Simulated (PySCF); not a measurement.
Match the calculated data to a structure.

All candidates are C3H11ClSi3.

| technique | computed result |
| --- | --- |
| UV, strongest line | among the 8 lowest singlet transitions: S3 at 6.04 eV (205 nm, f = 0.109) [TDDFT B3LYP/def2-SVPD] |
| 13C NMR | chemical shifts (computed TMS as zero) by class: 30.5 (1 C), 10.8 (2 C) ppm [GIAO PBE0/pcSseg-1] |
| Dipole | 1.21 D [B3LYP/def2-SVPD] |
| 1H NMR | chemical shifts (computed TMS as zero) by class: 4.27 (1 H), 4.15 (2 H), 3.92 (2 H), 3.22 (2 H), 1.29 (2 H), 1.10 (2 H) ppm [GIAO PBE0/pcSseg-1] |
| Polarisability | 131.9 au [B3LYP/def2-SVPD] |
| Rotational structure | rotational constants A, B, C: 1.505, 0.895, 0.773 GHz [GFN2-xTB] |
| Triplet | lowest triplet excitation (Tamm–Dancoff): 4.90 eV [TDA B3LYP/def2-SVPD] |

The electronic properties come from PySCF, for the isolated species, density fitting. Levels stand in brackets. Isolated species at its GFN2-xTB geometry (one conformer only). Each NMR value is the plain mean over a class of atoms that symmetry, rotation or inversion makes alike.

Question: Which candidate is it?
A. `[SiH3][C@@H]1CC[Si@H]1[SiH2]Cl`
B. `[SiH3]/C=C(\Cl)[SiH2]C[SiH3]`
C. `[SiH3]C[C@@H]1C[Si@H](Cl)[SiH2]1`
D. `ClC[SiH]1[SiH2]CC[SiH2]1`

Answer: D. It is `ClC[SiH]1[SiH2]CC[SiH2]1`. Numbering: `[Cl:1][CH2:2][SiH:3]1[SiH2:4][CH2:5][CH2:6][SiH2:7]1`. Its formula, C3H11ClSi3, gives 1 degree of unsaturation: 1 ring and 0 π bonds in the structure found. 3 carbons fall into 2 classes; from least to most shielded: sp3 C–Cl carbon [C2] (30.5 ppm), ring sp3 carbon bound to silicon [C5/C6] (10.8 ppm, 2 C). Hydrogen classes from least to most shielded: 1 H on an SiH silicon, Si3 (4.27 ppm), 2 H on 2 SiH2 silicons, Si4/Si7 (4.15 ppm), 2 H on 2 SiH2 silicons, Si4/Si7 (3.92 ppm), 2 H on an sp3 C–Cl carbon, C2 (3.22 ppm), 2 H on 2 like atoms (sp3 carbon bound to silicon), C5/C6 (1.29 ppm, a mean of values up to 1.0 ppm apart in this geometry), 2 H on 2 like atoms (sp3 carbon bound to silicon), C5/C6 (1.10 ppm, a mean of values up to 1.2 ppm apart in this geometry). The optimised geometry has point group C1 and is an asymmetric top.

The others, at the same levels:
- `[SiH3]C[C@@H]1C[Si@H](Cl)[SiH2]1` fails: it has 3 carbon classes against 2; its computed 13C shifts are 39.3 (1 C), 21.5 (1 C), 20.6 (1 C) ppm, 1H shifts are 5.82 (1 H), 4.78 (1 H), 4.54 (1 H), 3.77 (3 H), 2.62 (1 H), 1.62 (1 H), 1.55 (1 H), 1.25 (1 H), 1.05 (1 H) ppm and strongest line among the 8 lowest singlet transitions is S6 at 6.51 eV (190 nm, f = 0.145) (against S3 at 6.04 eV).
- `[SiH3][C@@H]1CC[Si@H]1[SiH2]Cl` fails: it has 3 carbon classes against 2; its computed 13C shifts are 28.7 (1 C), 11.0 (1 C), 5.2 (1 C) ppm, 1H shifts are 5.28 (1 H), 5.26 (1 H), 4.97 (1 H), 3.94 (3 H), 2.65 (1 H), 2.33 (1 H), 1.89 (1 H), 1.88 (1 H), 1.49 (1 H) ppm and strongest line among the 8 lowest singlet transitions is S2 at 5.67 eV (219 nm, f = 0.060) (against S3 at 6.04 eV).
- `[SiH3]/C=C(\Cl)[SiH2]C[SiH3]` fails: it has 3 carbon classes against 2; its computed 13C shifts are 167.4 (1 C), 144.4 (1 C), -13.3 (1 C) ppm, 1H shifts are 6.77 (1 H), 4.60 (2 H), 4.18 (3 H), 3.94 (3 H), 0.04 (2 H) ppm and lowest triplet excitation (Tamm–Dancoff) is 3.88 eV (against 4.90 eV).

Each candidate is one conformer, not necessarily the lowest. The conformers computed, where there is a choice (atom-mapped SMILES and torsion angles):
- `[SiH3:1][CH2:2][C@@H:3]1[CH2:4][Si@H:5]([Cl:6])[SiH2:7]1`: Si1–C2–C3–C4 -173°
- `[SiH3:1][C@@H:2]1[CH2:3][CH2:4][Si@H:5]1[SiH2:6][Cl:7]`: C4–Si5–Si6–Cl7 72°
- `[SiH3:1]/[CH:2]=[C:3](\[Cl:4])[SiH2:5][CH2:6][SiH3:7]`: C2–C3–Si5–C6 -118°, C3–Si5–C6–Si7 59°

The conformers of `ClC[SiH]1[SiH2]CC[SiH2]1` aren't listed.

Wall time of the runs with 18 atoms in the input: PBE0/pcSseg-1 NMR shielding (4 runs), 36 to 85 s each; TDDFT B3LYP/def2-SVPD (4 runs), 59 s to 1.7 min each. They ran on one thread of Arm Neoverse N1 or Arm Neoverse V1. This isn't a like-for-like benchmark. The hosts were shared, so the times are rough.
